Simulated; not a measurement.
`[SiH3]O[SiH2][GeH3]` + H₂ → `[SiH3]O[SiH3]` + GeH₄ at 600 K and 1 bar (hydrogenolysis of the Si–Ge bond).

Program: an electronic-structure code. Geometries: PBE0-D4/def2-TZVP. ΔE: electronic, gas phase. CCSD(T)/CBS adds triple-zeta CCSD(T) − MP2 to the extrapolated MP2 energy (def2 sets, frozen cores). This one scheme is used for every species. For Ge outer-core shells are correlated without core-valence functions, which leaves a few kJ/mol of doubt a bond. Scalar relativity is left out up to krypton. Each species was taken in one conformer, which may not be the lowest.

```csv
species,CCSD(T)/CBS energy (Eh),H − E (kJ/mol),S (J/(mol·K))
`[SiH3]O[SiH2][GeH3]`,-2734.32644,259.5,526.2
H₂,-1.17544,43.9,150.8
`[SiH3]O[SiH3]`,-657.01000,196.3,409.5
GeH₄,-2078.49493,105.8,256.4
```

H − E and S are ideal-gas, rigid-rotor, harmonic terms from PBE0-D4/def2-TZVP, for one conformer and one mirror image of each species. For small species the MP2-based limit differs from directly extrapolated CCSD(T) by up to some mEh (0.8 for H₂); such offsets cancel only in part. 1 Eh = 2625.50 kJ/mol, R = 8.31446 J/(mol·K).

Task: By hand: ΔE, ΔH, ΔS and ΔG.

Result: ΔE = (-657.01000) + (-2078.49493) − (-2734.32644) − (-1.17544) = -0.00305 Eh = -8.0 kJ/mol. Δ(H − E) = 196.3 + 105.8 − 259.5 − 43.9 = -1.3, so ΔH = -9.3 kJ/mol. ΔS = 409.5 + 256.4 − 526.2 − 150.8 = -11.1 J/(mol·K). ΔG = -9.3 − 600 × (-11.1)/1000 = -2.6 kJ/mol.

Task: By hand: the equilibrium constant, and the temperature at which ΔG would vanish if ΔH and ΔS stayed fixed.

Result: log₁₀ K = −ΔG/(RT ln 10) = 0.2. ΔG = 0 at ΔH/ΔS = 838 K, though so small a ΔH makes that figure unsure.

TΔS isn't small against ΔH here. The sign of ΔG lies within the doubt. A doubt of 5 kJ/mol in ΔE shifts log₁₀ K by 0.4 here. Other conformers and mirror images would add mixing entropy, several J/(mol·K) or more a flexible species. Modes under 60 cm⁻¹, often nearly free rotors, make the harmonic entropy too high. These are equilibria of isolated gas molecules and say nothing of rates. Largest T1 diagnostic: 0.012 (customary marks: 0.02 for closed shells, 0.045 for open ones).

Wall times of runs on species here (2 to 12 atoms): PBE0-D4/def2-TZVP relaxation (4 runs), 0.15 to 34 s each; PBE0-D4/def2-TZVP vibrational analysis (4 runs), 0.15 s to 3.6 min each. They ran on 2 to 4 threads of Arm Neoverse V2 or Intel Xeon Platinum 8259CL (where recorded). Some hosts were shared, and the program was a development build.
